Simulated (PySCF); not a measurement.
## Pu⁷⁴⁺ (plutonium, charge +74) across methods

[Ar] 3d2, high-spin 3F determinant. Computed with PySCF 2.14 in an uncontracted even-tempered set (17 s from 25 bohr⁻², ratio 2.5; 13 p from 33 bohr⁻², ratio 2.5; 7 d from 33 bohr⁻², ratio 2.5; 4 f from 110 bohr⁻², ratio 2.7; 3 g from 170 bohr⁻², ratio 2.7), with the spin-free X2C one-electron Hamiltonian (Gaussian nucleus).

| method | E (hartree) | mean ε 3p α (eV) | mean ε 3p β (eV) | mean ε 3d α (eV) | Σ⟨r²⟩ (bohr²) | ⟨S²⟩ |
| --- | --- | --- | --- | --- | --- | --- |
| BP86 | -23112.56 | -10138.1 | -10121.9 | -9299.3 | 0.2372 | 2.000 |
| UHF | -23105.62357 | -10238.0 | -10202.2 | -9394.0 | 0.2373 | 2.000 |
| r2SCAN | -23109.51 | -10147.9 | -10128.4 | -9307.8 | 0.2373 | 2.000 |
| PBE | -23110.18 | -10137.1 | -10120.6 | -9298.3 | 0.2373 | 2.000 |
| LDA | -23092.56 | -10134.0 | -10117.2 | -9294.1 | 0.2374 | 2.000 |
| r2SCANh | -23109.22 | -10157.1 | -10136.0 | -9316.6 | 0.2373 | 2.000 |

Estimate the same row for PBE0.

E (hartree) = -23109.29; mean ε 3p α (eV) = -10162.8; mean ε 3p β (eV) = -10141.6; mean ε 3d α (eV) = -9322.6; Σ⟨r²⟩ (bohr²) = 0.2373; ⟨S²⟩ = 2.000.

Spin-orbit coupling is strong in this species (close to jj coupling), so the high-spin LS determinant is a model state, not a physical level.
